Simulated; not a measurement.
Question: The mean radii <r> (bohr) of the occupied orbitals of an atom or ion are listed with their occupations. All-electron calculation, scalar-relativistic Kohn-Sham, PBEsol, spin-unpolarised, spherical densities, finite nucleus; Fermi nuclear charge, rms radius of each element as measured or else 0.836 A^(1/3) + 0.57 fm. Program: a radial shooting solver on a logarithmic mesh with Libxc functionals.

orbital  occ.      <r>
1s          2  0.01281
2s          2  0.05373
2p          6  0.05065
3s          2   0.1387
3p          6   0.1439
3d         10   0.1312
4s          2   0.2990
4p          6   0.3238
4d         10   0.3351
4f         14   0.3275
5s          2   0.6130
5p          6   0.6915
5d         10   0.8019
6s          2    1.331
6p          6    1.640
5f          6    1.172
6d          2    2.479

Name the element and its charge.

Answer: Z = 96, curium, charge +2: Cm2+ in [Rn] 5f6 6d2. The 1s radius gives Z: for a bare nucleus <r> = (2 gamma + 1)/(2Z) with gamma = sqrt(1 - (Z/c)^2), 0.01264 bohr for Z = 96, and screening makes it slightly larger (0.01281 here). The occupations add up to 94, and the charge is Z minus that.

Run time: the calculation behind this took 0.18 s on one thread (processor not recorded).
